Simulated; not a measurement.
La, configuration [Xe] 6s2 6d1 (not the ground configuration).

All-electron calculation, non-relativistic Kohn-Sham, TASK exchange with Perdew-Wang LDA correlation, spin-polarised, spherical densities, point nucleus; open shells are filled with parallel spins first (spin-orbit coupling, left out, can overturn this in heavy ions); meta-GGA in the generalised Kohn-Sham scheme; relativity is left out, which matters for an element this heavy. Program: a radial shooting solver on a logarithmic mesh with Libxc functionals.

Energy parts (eV):
total: -223730.96
kinetic: 223624.14
electron-nucleus: -529129.34
Hartree: 87083.24
exchange-correlation: -5309.00

Orbitals (lengths in bohr, moments of r in powers of bohr; <r^-3> diverges for s and p1/2; r(90%) holds 90 % of the orbital's charge):
| orbital | occ. | eigenvalue (eV) | <r^-3> | <1/r> | r(90%) |
|---|---|---|---|---|---|
| 1s up | 1 | -36991.79 | - | 56.43 | 0.0474 |
| 1s down | 1 | -36991.79 | - | 56.43 | 0.0474 |
| 2s up | 1 | -5755.845 | - | 13.02 | 0.176 |
| 2s down | 1 | -5755.844 | - | 13.02 | 0.176 |
| 2p up | 3 | -5436.034 | 6171 | 13.03 | 0.157 |
| 2p down | 3 | -5436.033 | 6171 | 13.03 | 0.157 |
| 3s up | 1 | -1244.123 | - | 4.825 | 0.439 |
| 3s down | 1 | -1244.122 | - | 4.825 | 0.439 |
| 3p up | 3 | -1106.586 | 1205 | 4.753 | 0.433 |
| 3p down | 3 | -1106.585 | 1205 | 4.753 | 0.433 |
| 3d up | 5 | -850.0329 | 198.9 | 4.627 | 0.407 |
| 3d down | 5 | -850.0318 | 198.9 | 4.627 | 0.407 |
| 4s up | 1 | -259.4620 | - | 2.027 | 0.984 |
| 4s down | 1 | -259.4606 | - | 2.027 | 0.984 |
| 4p up | 3 | -207.9366 | 256.1 | 1.934 | 1.03 |
| 4p down | 3 | -207.9352 | 256.1 | 1.934 | 1.03 |
| 4d up | 5 | -117.4894 | 34.95 | 1.728 | 1.15 |
| 4d down | 5 | -117.4877 | 34.95 | 1.728 | 1.15 |
| 5s up | 1 | -44.4390 | - | 0.8130 | 2.32 |
| 5s down | 1 | -44.4292 | - | 0.8129 | 2.32 |
| 5p up | 3 | -29.7008 | 40.40 | 0.7300 | 2.59 |
| 5p down | 3 | -29.6933 | 40.38 | 0.7298 | 2.59 |
| 6s up | 1 | -6.7103 | - | 0.2914 | 6.01 |
| 6s down | 1 | -6.7072 | - | 0.2906 | 6.10 |
| 6d up | 1 | -0.5381 | 0.05547 | 0.08733 | 18.4 |

The highest occupied level is 6d up at -0.538 eV. Spin moment in Bohr magnetons: 1. Virial ratio -V/T = 2.00048. Summed over all electrons, <r^2> = 275.0 bohr^2, which gives a Langevin (diamagnetic) susceptibility term of -218 x 10^-6 cm^3/mol. The electron density at the nucleus is 1.311e+05 e/bohr^3. The density falls to 0.001 e/bohr^3 at r = 5.41 bohr. The spin density at the nucleus is 0.000279 e/bohr^3 (1s -0.000406, 2s -0.000836, 3s -0.000425, 4s 0.003319, 5s -0.000214, 6s -0.001159).

The calculation behind this took 0.28 s of wall time on one thread (processor not recorded).
